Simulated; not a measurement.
Program: an electronic-structure code. Geometries: PBE0-D4/def2-TZVP. ΔE: electronic, gas phase. CBS: MP2 limit from def2 TZ/QZ plus the TZ coupled-cluster correction, frozen cores. Functionals use def2-TZVPP. B3LYP here is the variant with VWN-RPA as its local correlation; programs differ in this. One conformer a species, not always the lowest.

`NN([SiH3])[SiH3]` + `COB(O)O` → `COB(O)O[SiH3]` + `NN[SiH3]`  (ligand exchange at the Si–N bond)

CCSD(T)/CBS gives -0.22 eV.

Problem. Another level gave -0.23 eV. Which?
A. B3LYP/def2-TZVPP
B. CCSD/def2-TZVPP
C. PBE-D4/def2-TZVPP
D. HF/def2-TZVPP

Solution. B. CCSD/def2-TZVPP -0.23, B3LYP -0.29, PBE-D4 -0.18, HF/def2-TZVPP -0.36 eV.

Largest T1 diagnostic among the species: 0.012.

In def2-TZVPP, CCSD(T) changes the Hartree–Fock value by +0.16 eV (the triples alone add +0.02 eV) and MP2 changes it by +0.17 eV. The D4 term adds +0.05 eV with B3LYP and +0.02 eV with PBE0; it sums over pairs of atoms, weighted by their polarisabilities, and B3LYP, whose exchange is more repulsive, gets the larger term.

CCSD(T)/CBS has its own doubt, a few kJ/mol and more with outer-core shells, so smaller differences from it don't rank the levels.

Wall times of runs on species here: PBE0-D4/def2-TZVP vibrational analysis (3 runs), 46 to 92 s each. They ran on 2 to 4 threads of Arm Neoverse V2 or Intel Xeon Platinum 8581C (where recorded). Some shared hosts; development build.
